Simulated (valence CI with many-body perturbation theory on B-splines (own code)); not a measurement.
**Energy levels of Bh CIII**

Level of theory: configuration interaction combined with many-body perturbation theory (CI+MBPT): three valence electrons over a frozen Dirac-Fock core [He], a basis of 11 s, 11 p, 9 d, 7 f, 5 g, 2 h, 1 i functions for each j, with the one-electron correlation potential Σ1, the two-electron term Σ2, the three-electron term Σ3, Breit, model QED; selected CI, second order for the rest (own B-spline code, finite nucleus).

The last digits are not significant, and no measured levels were compared; by estimate large intervals hold to a few tenths of a per cent, small ones and those within an open d or f shell to about a per cent.

Levels 91 to 96 of 96, with energies above the lowest level, (2s^2 2p1/2) J=1/2. "Leading %" is the weight of the configuration and term that name the level; weights of strongly mixed levels are sums over their largest components and can fall short. In the jj column 3d3/2^4 stands for four electrons in 3d with j = 3/2. Lifetimes count E1, E2, E3, M1 and M2 decay at the calculated energies, and are blank where another channel may lead or the interval is too uncertain; long ones can be off by a factor of two.

```
No.  Configuration  Term    J  E (eV)  Leading %  Lifetime  Second component              Leading jj
 91       2s 2p 4f    4F  7/2   38075         25    621 as  25 % 2s 2p 4f 4D  2s 2p1/2 4f7/2 (100 %)
 92       2s 2p 4f    2G  9/2   38114         44    623 as  31 % 2s 2p 4f 4G  2s 2p1/2 4f7/2 (100 %)
 93       2s 2p 4f    2F  7/2   38116         31    620 as  30 % 2s 2p 4f 4D  2s 2p1/2 4f7/2 (100 %)
 94       2s 2p 4f    2D  5/2   38117         42    618 as  26 % 2s 2p 4f 2F  2s 2p1/2 4f7/2 (100 %)
 95         2p2 4p   2P°  3/2   38241         37   1.07 fs   18 % 2p2 4p 4D°    2p1/2^2 4p3/2 (98 %)
 96         2p2 4d    2D  3/2   38266         44    918 as    31 % 2p2 4d 4F    2p1/2^2 4d3/2 (98 %)
```

The run behind this took 2 min (wall time) on one thread of Arm Neoverse V1. The host was shared with other jobs.
